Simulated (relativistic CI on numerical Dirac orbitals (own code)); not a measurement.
**Calculated levels, Bh XII**

These numbers are calculated, not measured: Dirac-Coulomb-Breit CI, separate exchange-only KLI orbitals for each configuration, model QED (radiative potential, 1s self-energy scaled to tabulated hydrogen-like ionisation energies), unscaled Slater integrals (own radial code, finite nucleus).

Configurations in the expansion (outside the closed core [Xe] 4f14 5d10): 5f10 6s2 6p6, 5f12 6s2 6p4, 5f11 6s2 6p5, 5f12 6s 6p5, 5f12 6p6, 5f11 6s 6p6, 5f11 6s2 6p4 7s, 5f11 6s 6p5 7s, 5f11 6p6 7s. Levels of other configurations are missing.

| No. | Configuration | Term | J | E (cm⁻¹) | % | Next component (%) | jj configuration (%) |
| --- | --- | --- | --- | --- | --- | --- | --- |
| 1 | 5f12(3H) 6p4(3P) | 5I | 8 | 0.0 | 69 | 30 3K | 5f7/2^6 6p3/2^2 (96) |
| 2 | 5f12(3H) 6p4(1D) | 3I | 7 | 3833.5 | 50 | 36 5H | 5f7/2^6 6p3/2^2 (93) |
| 3 | 5f12(1G) 6p4(3P) | 3H | 6 | 4233.7 | 47 | 34 5G | 5f7/2^6 6p3/2^2 (98) |
| 4 | 5f12(3F) 6p4(3P) | 3F | 4 | 8015.8 | 31 | 30 3G | 5f7/2^6 6p3/2^2 (97) |
| 5 | 5f12(3H) 6p4(1D) | 3H | 6 | 9806.2 | 42 | 35 5G | 5f7/2^6 6p3/2^2 (92) |
| 6 | 5f12(3H) 6p4(3P) | 3G | 5 | 13709.3 | 47 | 18 3H | 5f7/2^6 6p3/2^2 (97) |
| 7 | 5f12(1G) 6p4(3P) | 3F | 3 | 14697.3 | 29 | 29 3D | 5f7/2^6 6p3/2^2 (97) |
| 8 | 5f12(3H) 6p4(1D) | 3F | 4 | 16618.7 | 44 | 19 3G | 5f7/2^6 6p3/2^2 (92) |
| 9 | 5f12(3H) 6p4(1D) | 3G | 5 | 19052.4 | 43 | 19 5G | 5f7/2^6 6p3/2^2 (91) |
| 10 | 5f12(1G) 6p4(3P) | 3F | 2 | 20501.2 | 27 | 22 3D | 5f7/2^6 6p3/2^2 (94) |
| 11 | 5f12(1D) 6p4(3P) | 3F | 4 | 26689.3 | 37 | 23 1G | 5f7/2^6 6p3/2^2 (91) |
| 12 | 5f12(1D) 6p4(3P) | 3D | 2 | 27415.6 | 30 | 22 3P | 5f7/2^6 6p3/2^2 (91) |
| 13 | 5f12(1D) 6p4(3P) | 3P | 0 | 30377.3 | 53 | 27 5D | 5f7/2^6 6p3/2^2 (82) |
| 14 | 5f12(1D) 6p4(3P) | 3D | 3 | 32490.9 | 32 | 17 3F | 5f7/2^6 6p3/2^2 (85) |
| 15 | 5f12(1D) 6p4(3P) | 3P | 1 | 32864.2 | 31 | 20 1P | 5f7/2^6 6p3/2^2 (88) |
| 16 | 5f12(3H) 6p4(1S) | 3H | 6 | 36202.2 | 66 | 15 5I | 5f7/2^6 6p3/2^2 (67) |
| 17 | 5f12(3H) 6p4(1D) | 3H | 5 | 36383.0 | 26 | 22 5G | 5f5/2^5 5f7/2^7 6p3/2^2 (97) |
| 18 | 5f12(3H) 6p4(3P) | 5I | 7 | 39296.6 | 39 | 32 3I | 5f5/2^5 5f7/2^7 6p3/2^2 (98) |
| 19 | 5f12(3H) 6p4(3P) | 5H | 6 | 40628.7 | 32 | 21 1I | 5f5/2^5 5f7/2^7 6p3/2^2 (81) |
| 20 | 5f12(3H) 6p4(3P) | 3G | 3 | 41042.6 | 39 | 27 3F | 5f5/2^5 5f7/2^7 6p3/2^2 (98) |
| 21 | 5f12(3H) 6p4(3P) | 5G | 4 | 41507.4 | 26 | 21 3G | 5f5/2^5 5f7/2^7 6p3/2^2 (94) |
| 22 | 5f12(3F) 6p4(1S) | 3F | 4 | 42622.1 | 38 | 25 1G | 5f7/2^6 6p3/2^2 (73) |
| 23 | 5f12(3F) 6p4(1D) | 3H | 5 | 46290.7 | 34 | 28 3G | 5f5/2^5 5f7/2^7 6p3/2^2 (92) |
| 24 | 5f12 6s2 6p4 | 3F | 3 | 46337.5 | 22 | 17 5D | 5f5/2^5 5f7/2^7 6p3/2^2 (94) |
| 25 | 5f12 6s2 6p4 | 3F | 2 | 46512.6 | 25 | 21 1D | 5f5/2^5 5f7/2^7 6p3/2^2 (87) |
| 26 | 5f12(3F) 6p4(1D) | 3G | 4 | 48013.9 | 20 | 18 5F | 5f5/2^5 5f7/2^7 6p3/2^2 (93) |
| 27 | 5f12(3F) 6p4(1D) | 3P | 1 | 48368.4 | 37 | 28 3D | 5f5/2^5 5f7/2^7 6p3/2^2 (93) |
| 28 | 5f12(1G) 6p4(3P) | 3H | 6 | 48435.1 | 39 | 22 5G | 5f5/2^5 5f7/2^7 6p3/2^2 (81) |
| 29 | 5f12(3F) 6p4(3P) | 3F | 2 | 49416.8 | 27 | 22 3D | 5f7/2^6 6p3/2^2 (48) |
| 30 | 5f12(3F) 6p4(3P) | 1F | 3 | 52581.3 | 24 | 21 3F | 5f5/2^5 5f7/2^7 6p3/2^2 (89) |
| 31 | 5f12(1G) 6p4(3P) | 3G | 5 | 53049.3 | 29 | 23 3H | 5f5/2^5 5f7/2^7 6p3/2^2 (97) |
| 32 | 5f12(3H) 6p4(1D) | 3H | 4 | 53825.4 | 21 | 20 3G | 5f5/2^5 5f7/2^7 6p3/2^2 (78) |
| 33 | 5f12(3P) 6p4(1D) | 3P | 2 | 55069.1 | 22 | 15 5P | 5f5/2^5 5f7/2^7 6p3/2^2 (64) |
| 34 | 5f12(3P) 6p4(3P) | 5D | 4 | 61764.5 | 24 | 22 3G | 5f5/2^5 5f7/2^7 6p3/2^2 (78) |
| 35 | 5f12(3F) 6p4(3P) | 3F | 2 | 62214.5 | 37 | 29 3P | 5f5/2^5 5f7/2^7 6p3/2^2 (77) |
| 36 | 5f12(1I) 6p4(1D) | 1I | 6 | 64748.4 | 34 | 25 3H | 5f5/2^5 5f7/2^7 6p3/2^2 (90) |
| 37 | 5f12(3P) 6p4(3P) | 5P | 3 | 65959.7 | 38 | 19 3D | 5f5/2^5 5f7/2^7 6p3/2^2 (90) |
| 38 | 5f12(3F) 6p4(3P) | 3D | 1 | 66190.3 | 38 | 16 1P | 5f5/2^5 5f7/2^7 6p3/2^2 (84) |
| 39 | 5f12(3F) 6p4(1S) | 3F | 3 | 68382.3 | 36 | 26 3G | 5f5/2^5 5f7/2^7 6p3/2^2 (90) |
| 40 | 5f12(1I) 6p4(3P) | 3K | 8 | 69600.8 | 69 | 26 1L | 5f5/2^5 5f7/2^7 6p3/2^2 (95) |
| 41 | 5f12(3F) 6p4(1S) | 3F | 2 | 70143.8 | 24 | 21 1D | 5f7/2^6 6p3/2^2 (77) |
| 42 | 5f12(1I) 6p4(3P) | 3I | 7 | 70936.1 | 34 | 33 1K | 5f5/2^5 5f7/2^7 6p3/2^2 (93) |
| 43 | 5f12(1I) 6p4(3P) | 3H | 4 | 71733.5 | 54 | 22 1G | 5f5/2^5 5f7/2^7 6p3/2^2 (85) |
| 44 | 5f12(3H) 6p4(1S) | 3H | 5 | 71903.7 | 51 | 13 1H | 5f5/2^5 5f7/2^7 6p3/2^2 (93) |
| 45 | 5f12(3H) 6p4(3P) | 5G | 2 | 74097.9 | 40 | 34 3F | 5f5/2^4 5f7/2^8 6p3/2^2 (89) |
| 46 | 5f12(3F) 6p4(1D) | 3P | 0 | 74897.9 | 46 | 34 5D | 5f5/2^5 5f7/2^7 6p3/2^2 (48) |
| 47 | 5f12(3P) 6p4(3P) | 1D | 2 | 76569.3 | 26 | 21 3D | 5f5/2^5 5f7/2^7 6p3/2^2 (72) |
| 48 | 5f12(1I) 6p4(3P) | 3H | 5 | 77080.1 | 36 | 30 1H | 5f5/2^5 5f7/2^7 6p3/2^2 (84) |
| 49 | 5f12(1I) 6p4(3P) | 3H | 4 | 80267.7 | 32 | 25 3G | 5f5/2^5 5f7/2^7 6p3/2^2 (66) |
| 50 | 5f12(3P) 6p4(3P) | 3P | 1 | 81154.6 | 36 | 33 3D | 5f5/2^5 5f7/2^7 6p3/2^2 (96) |
| 51 | 5f12(1G) 6p4(3P) | 3F | 4 | 81646.3 | 24 | 24 3H | 5f5/2^4 5f7/2^8 6p3/2^2 (61) |
| 52 | 5f12(3H) 6p4(1D) | 3G | 3 | 81682.4 | 28 | 22 3F | 5f5/2^4 5f7/2^8 6p3/2^2 (86) |
| 53 | 5f12(3H) 6p4(3P) | 3H | 5 | 83551.4 | 30 | 30 3I | 5f5/2^4 5f7/2^8 6p3/2^2 (79) |
| 54 | 5f12 6s2 6p4 | 1I | 6 | 84737.8 | 25 | 22 3I | 5f5/2^4 5f7/2^8 6p3/2^2 (89) |
| 55 | 5f12(1D) 6p4(3P) | 3P | 0 | 86151.4 | 80 | 14 1S | 5f5/2^4 5f7/2^8 6p3/2^2 (50) |
| 56 | 5f12(3F) 6p4(1S) | 3F | 3 | 87248.6 | 44 | 17 3D | 5f5/2^5 5f7/2^7 6p3/2^2 (86) |
| 57 | 5f12(1D) 6p4(3P) | 3D | 3 | 97958.4 | 35 | 22 3F | 5f5/2^4 5f7/2^8 6p3/2^2 (82) |
| 58 | 5f12(3H) 6p4(1S) | 3H | 4 | 98286.6 | 34 | 24 3F | 5f5/2^4 5f7/2^8 6p3/2^2 (83) |
| 59 | 5f12(3P) 6p4(1S) | 3P | 0 | 98395.4 | 43 | 36 1S | 5f7/2^6 6p3/2^2 (67) |
| 60 | 5f12(1D) 6p4(3P) | 3D | 2 | 98631.6 | 30 | 18 1D | 5f5/2^4 5f7/2^8 6p3/2^2 (83) |
| 61 | 5f12(1D) 6p4(3P) | 3P | 1 | 100089.4 | 35 | 22 1P | 5f5/2^4 5f7/2^8 6p3/2^2 (84) |
| 62 | 5f11(4I°) 6p5 | 5K | 9 | 101677.4 | 89 | 10 3L | 5f7/2^5 6p3/2^3 (88) |
| 63 | 5f12(3P) 6p4(1S) | 3P | 2 | 102926.7 | 27 | 25 3F | 5f5/2^5 5f7/2^7 6p3/2^2 (79) |
| 64 | 5f11(4I°) 6p5 | 5I | 8 | 105088.4 | 59 | 30 3K | 5f7/2^5 6p3/2^3 (92) |
| 65 | 5f12(1I) 6p4(1S) | 1I | 6 | 109519.6 | 45 | 33 3I | 5f5/2^5 5f7/2^7 6p3/2^2 (81) |
| 66 | 5f11(4I°) 6p5 | 3I | 7 | 112035.9 | 41 | 37 5H | 5f7/2^5 6p3/2^3 (87) |
| 67 | 5f12(3P) 6p4(1S) | 3P | 1 | 113282.6 | 52 | 20 5D | 5f5/2^5 5f7/2^7 6p3/2^2 (92) |
| 68 | 5f11(4I°) 6p5 | 3H | 6 | 114434.2 | 54 | 12 5G | 5f7/2^5 6p3/2^3 (80) |
| 69 | 5f12(3H) 6p4(1S) | 3H | 4 | 115559.9 | 39 | 22 1G | 5f5/2^4 5f7/2^8 6p3/2^2 (91) |
| 70 | 5f11(4F°) 6p5 | 5G | 6 | 118785.8 | 42 | 38 3H | 5f7/2^5 6p3/2^3 (91) |

Energies count from the lowest computed level. Percentages are summed over parent terms; the parents shown are those of the largest component, closed shells are left out there. Filled j subshells are mostly left out of the jj labels.

The mean weight of the leading LS term, summed over parents, in these 70 levels is 38 %, and that of the leading jj configuration (from the same eigenvectors) 85 %, so jj coupling describes them better and the LS labels are nominal.

At this charge transitions that keep the count of f electrons are usually good to a few per cent. Terms inside the open d or f shell come out 10 to 20 % too wide with unscaled integrals. Levels and lines within the n = 5 or 6 shells can be off by up to 10 % or somewhat more, and those that change n by about 2 %, since core polarisation is missing. Levels that differ in their count of f electrons can be misplaced by several ten thousand cm⁻¹, since the correlation energy of f electrons is missing or only estimated; rates across such gaps can be off by orders of magnitude. The computed lowest level isn't the tabulated ground level, which NIST ASD gives as 5f10 5I8; for such ions that label comes from theory and may be the wrong one.

LS names give the leading component of a level, which can be under half, so a name can repeat, a term be missing and a line seem to break the LS rules.

Time and hardware: the calculation behind this took 1.8 s of wall time on one thread (processor not recorded).
